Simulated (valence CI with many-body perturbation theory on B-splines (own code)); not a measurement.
Results of a calculation; reference values are marked as such.
**Ts XIV: input, log and results**

Level of theory: relativistic CI+MBPT: four valence electrons over a frozen Dirac-Fock core [Rn] 5f14, radial functions for each j: 3 s, 3 p, 2 d, 2 f, with the one-electron correlation potential Σ1 (screened to all orders), the two-electron term Σ2, the three-electron term Σ3, Breit, model QED; selected single and double excitations, second order for the rest, scaled by the run's own slope (own B-spline code, finite nucleus).

Command, and the settings that its task file holds:

```sh
python run_cv.py task.json out
```

```
atom Ts  Z=117  mass_number=294  rms_radius_fm=6.1289
core [Rn] 5f14
valence 6d4
avg = 1
basis = S
breit = 1
cap = 10000
capref = 1200
cscale = 1
de = 0.0
dress = 0
eps = 2e-08
extrap = 1
h = 0.27
hh = 1
l2 = 3
lcore = 6
maxit = 60
n2 = 5
natural = 1
nlev = 20
nno = [0, 0, 0, 0, 0]
nroot = 26
nsp = [3, 3, 2, 2, 0]
pt2 = 1
qed = 1
rpa = 1
s1 = 1
s2 = 1
s3 = 1
screen = 1
tol = 2e-05
whole = 1
```

It took 58 s on 1 thread of Arm Neoverse V1 (shared host).

Log. The first blocks belong to the next ion, which gives the ionisation energy. Fields: 2J, parity (1 odd), roots, reference size, generating configurations, candidates as configurations/state functions, variational space P, stored matrix elements, Davidson steps; e2 is the range of second-order energies in hartree. The first line gives the box (bohr), its intervals, the orbitals and the steps of their self-consistent field. Window is the range of levels sought, series limit the energy at which the first omitted orbital would enter, core excitation an estimate of the first excitation out of the core, left out the lowest levels not solved, and shifts from estimates the range by which levels moved from their first estimate, all in cm⁻¹.

```
rmax 12.0 intervals 61 orbitals 17 references ['6d4', '6d3 7s', '6d2 7s2', '6d3 7p', '6d3 6f'] scf 6 t 2.2
2J=3 par=0 roots 2 ref 36 generators 6 cand 251/514 P 134/280 nnz 0 it 0
2J=3 par=0 roots 2 ref 36 generators 12 cand 227/453 P 179/376 nnz 0 it 0
   second order: generators 20 cand 216/405 e2 -0.00000 -0.00000
reference levels 487, estimated 35, window 194886 1/cm; series limit 1165953, core excitation 491487
2J=0 par=0 roots 4 ref 9 generators 10 cand 387/658 P 295/497 nnz 0 it 0
2J=0 par=0 roots 4 ref 9 generators 16 cand 554/1008 P 404/696 nnz 0 it 0
   second order: generators 31 cand 796/1439 e2 -0.00001 -0.00000
2J=2 par=0 roots 4 ref 12 generators 9 cand 404/2005 P 272/1076 nnz 0 it 0
2J=2 par=0 roots 4 ref 12 generators 17 cand 606/2741 P 351/1424 nnz 0 it 5
   second order: generators 28 cand 779/3529 e2 -0.00000 -0.00000
2J=8 par=0 roots 6 ref 15 generators 9 cand 464/3247 P 257/1369 nnz 0 it 4
2J=8 par=0 roots 6 ref 15 generators 20 cand 651/4477 P 357/1962 nnz 0 it 4
   second order: generators 33 cand 913/6111 e2 -0.00001 -0.00000
2J=4 par=0 roots 6 ref 21 generators 11 cand 448/2899 P 301/1558 nnz 0 it 5
2J=4 par=0 roots 6 ref 21 generators 20 cand 665/4160 P 399/2095 nnz 0 it 6
   second order: generators 37 cand 993/6161 e2 -0.00001 -0.00000
2J=6 par=0 roots 5 ref 15 generators 7 cand 461/3471 P 234/1400 nnz 0 it 4
2J=6 par=0 roots 5 ref 15 generators 16 cand 555/3778 P 310/1958 nnz 0 it 4
   second order: generators 32 cand 924/6208 e2 -0.00001 -0.00000
2J=10 par=0 roots 2 ref 6 generators 3 cand 167/600 P 165/817 nnz 0 it 0
2J=10 par=0 roots 2 ref 6 generators 12 cand 533/2957 P 232/1215 nnz 0 it 0
   second order: generators 20 cand 774/4553 e2 -0.00001 -0.00000
2J=12 par=0 roots 2 ref 3 generators 2 cand 45/130 P 148/536 nnz 0 it 0
2J=12 par=0 roots 2 ref 3 generators 9 cand 461/2116 P 215/886 nnz 0 it 0
   second order: generators 17 cand 739/3418 e2 -0.00000 -0.00000
left out: unestimated 304550, estimated 230915, shifts from estimates -22 to 4
operators 9.4
```

The Davidson iterations converged. The settings are bad on purpose, so the numbers may not be properties of the ion.

No measured spectrum was set against this ion. As an estimate, terms of the open shell hold to 2 to 4 % of their energy, and close levels can change places. Only levels of the ground parity were solved; by the run's estimate the other parity begins above the list, which can be wrong where configurations are misplaced. The start configuration was taken from a lighter ion of the sequence.

```
Valence energy                            : -38.10749 hartree
Ionisation energy                         : 229.36 eV
Reference configurations for the orbitals : 6d4, 6d3 7s, 6d2 7s2, 6d3 7p, 6d3 6f
Radial orbitals                           : 17
Box radius                                : 12.02 bohr
Largest variational space                 : 2095
Lowest levels                             : (6d3/2^4) J=0 0.0, (6d3/2^3 6d5/2) J=1 54699, (6d3/2^3 6d5/2) J=4 71916, (6d3/2^3 6d5/2) J=2 72205, (6d3/2^3 6d5/2) J=3 77099, (6d3/2^2 6d5/2^2) J=0 [a] 121630, (6d3/2^2 6d5/2^2) J=2 [a] 122640, (6d3/2^2 6d5/2^2) J=4 [a] 126260, (6d3/2^2 6d5/2^2) J=3 [a] 127400, (6d3/2^2 6d5/2^2) J=5 134380, (6d3/2^2 6d5/2^2) J=1 136770, (6d3/2^2 6d5/2^2) J=6 139530, (6d3/2^2 6d5/2^2) J=3 [b] 142870, (6d3/2^2 6d5/2^2) J=2 [b] 144120 cm⁻¹
```

Levels are named by their leading jj configuration (3d3/2^4 stands for four electrons in 3d with j = 3/2), which in mixed levels can hold well under half, so a name can repeat and another be missing. Letters in brackets count levels of one name in rising energy.
